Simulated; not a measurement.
The numbers below are computed, except where a source is named.
Effect of the nuclear size on neutral flerovium, [Rn] 5f14 6d10 7s2 7p2. Code: a radial shooting solver on a logarithmic mesh with Libxc functionals. Model: Dirac Kohn-Sham, PBE, spin-unpolarised, spherical densities, finite nucleus; open shells are shared between the two j in proportion to 2j + 1; Fermi nuclear charge, rms radius 6.1 fm. The rms radius is varied about that value; shifts are against it.

rms radius (fm)  total energy shift (eV)  density at nucleus (e/bohr^3)  1s1/2 shift (meV)  2s1/2 shift (meV)  6s1/2 shift (meV)  6p1/2 shift (meV)  7s1/2 shift (meV)  7p1/2 shift (meV)  7p3/2 shift (meV)
5.2796                              -846                      4.833e+07            -298000             -65100               -343              -51.8              -45.1              -2.35               2.39
5.9083                              -201                      4.331e+07             -70700             -15500              -81.4              -12.3              -10.7             -0.562              0.568
6.1036                                 0                      4.196e+07              0.000              0.000              0.000              0.000              0.000              0.000              0.000
6.5431                               453                      3.921e+07             159000              34800                183               27.9               24.1               1.27              -1.28
7.4403                              1380                      3.458e+07             486000             106000                557               85.4               73.2               3.91              -3.92

Slopes of the eigenvalues against <r^2> in GHz/fm^2, as finite differences over the two radii next to the reference (eigenvalue slopes, not the field-shift constants of lines): 1s1/2 7040000, 2s1/2 1540000, 6s1/2 8090, 6p1/2 1230, 7s1/2 1060, 7p1/2 56.2, 7p3/2 -56.6.

Time and hardware: 5 timed runs behind this took 0.33 to 0.34 s of wall time each (median 0.34 s), on one thread (processor not recorded).
